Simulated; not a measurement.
All-electron atom: Th in [Rn] 6d2 7s2 (the NIST ground configuration).

Calculated with a radial shooting solver on a logarithmic mesh with Libxc functionals: scalar-relativistic Kohn-Sham, BP86, spin-polarised, spherical densities, finite nucleus; open shells are filled with parallel spins first (spin-orbit coupling, left out, can overturn this in heavy ions); Fermi nuclear charge, rms radius 5.7848 fm.

Energy parts (hartree):
part                       energy
total                 -26436.1678
kinetic                30780.0575
electron-nucleus      -66634.3835
Hartree                 9874.1038
exchange-correlation    -455.9456

Orbitals (lengths in bohr, moments of r in powers of bohr):
| orbital | occ. | eigenvalue (hartree) | <1/r> |
|---|---|---|---|
| 1s down | 1 | -4039.543 | 117.9 |
| 1s up | 1 | -4039.543 | 117.9 |
| 2s up | 1 | -749.1594 | 27.78 |
| 2s down | 1 | -749.1584 | 27.78 |
| 2p up | 3 | -627.4172 | 23.49 |
| 2p down | 3 | -627.4164 | 23.49 |
| 3s up | 1 | -187.7821 | 10.26 |
| 3s down | 1 | -187.7817 | 10.26 |
| 3p up | 3 | -153.7672 | 9.045 |
| 3p down | 3 | -153.7668 | 9.045 |
| 3d up | 5 | -123.1321 | 8.413 |
| 3d down | 5 | -123.1314 | 8.413 |
| 4s up | 1 | -47.21184 | 4.469 |
| 4s down | 1 | -47.21102 | 4.469 |
| 4p up | 3 | -36.08327 | 3.953 |
| 4p down | 3 | -36.08249 | 3.953 |
| 4d up | 5 | -24.50432 | 3.570 |
| 4d down | 5 | -24.50340 | 3.570 |
| 4f up | 7 | -12.11030 | 3.221 |
| 4f down | 7 | -12.10930 | 3.221 |
| 5s up | 1 | -10.39941 | 1.994 |
| 5s down | 1 | -10.39647 | 1.994 |
| 5p up | 3 | -7.00648 | 1.725 |
| 5p down | 3 | -7.00376 | 1.725 |
| 5d up | 5 | -3.34259 | 1.420 |
| 5d down | 5 | -3.34011 | 1.420 |
| 6s up | 1 | -1.69144 | 0.8545 |
| 6s down | 1 | -1.67912 | 0.8590 |
| 6p up | 3 | -0.86957 | 0.6850 |
| 6p down | 3 | -0.84651 | 0.6913 |
| 7s up | 1 | -0.17701 | 0.3140 |
| 7s down | 1 | -0.15141 | 0.3024 |
| 6d up | 2 | -0.13053 | 0.4138 |
| 6d down | 0 | -0.09864 | 0.4053 |

The highest occupied level is 6d up at -3.552 eV. The electron density at the nucleus is 5.731e+06 e/bohr^3 (large components only). The density falls to 0.001 e/bohr^3 at r = 5.46 bohr.

The run behind this needed 0.43 s of wall time on one thread (processor not recorded).
